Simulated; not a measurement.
Ar+, 17 electrons, occupied as [He] 2s2 2p5 3s2 3p5 4p1 (not the ground configuration). Calculated with a radial shooting solver on a logarithmic mesh with Libxc functionals: scalar-relativistic Kohn-Sham, r2SCAN, spin-polarised, spherical densities, finite nucleus; open shells are filled with parallel spins first; meta-GGA in the generalised Kohn-Sham scheme; Fermi nuclear charge, rms radius 3.4274 fm.

X-ray form factor f0, the Fourier transform of the density (f0(0) = 17):

| sin(theta)/lambda (1/angstrom) | f0 (electrons) |
|---|---|
| 0.05 | 16.344 |
| 0.1 | 15.006 |
| 0.15 | 13.660 |
| 0.2 | 12.347 |
| 0.25 | 11.058 |
| 0.3 | 9.881 |
| 0.4 | 8.089 |
| 0.5 | 6.987 |
| 0.6 | 6.288 |
| 0.8 | 5.248 |
| 1 | 4.265 |
| 1.25 | 3.186 |
| 1.5 | 2.411 |
| 2 | 1.617 |

Timing: the calculation behind this took 0.17 s of wall time on one thread (processor not recorded).
